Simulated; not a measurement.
The numbers below are computed, except where a source is named.
Coulomb parameter of the 5d shell of the mercury ion Hg3+ in the model configuration [Xe] 4f14 5d8 6p1, as a second difference U = [E(n + 0.5) + E(n - 0.5) - 2 E(n)] / (0.5)^2 with all orbitals relaxed. "Bare": the charge of the atom changes with n. "Screened": the 6p shell takes up the change at fixed total charge, which measures U(5d,5d) + U(6p,6p) - 2 U(5d,6p). Code: a radial shooting solver on a logarithmic mesh with Libxc functionals. Model: scalar-relativistic Kohn-Sham, r2SCAN, spin-unpolarised, spherical densities, finite nucleus; meta-GGA in the generalised Kohn-Sham scheme; Fermi nuclear charge, rms radius 5.4648 fm. Estimate both.

Answer. U(bare) = 14.362 eV, U(screened by 6p) = 2.417 eV, against the Slater integral F0(5d,5d) = 18.230 eV with frozen orbitals.

Run times: 5 timed runs behind this took 0.13 to 0.16 s of wall time each (median 0.13 s), on one thread (processor not recorded).
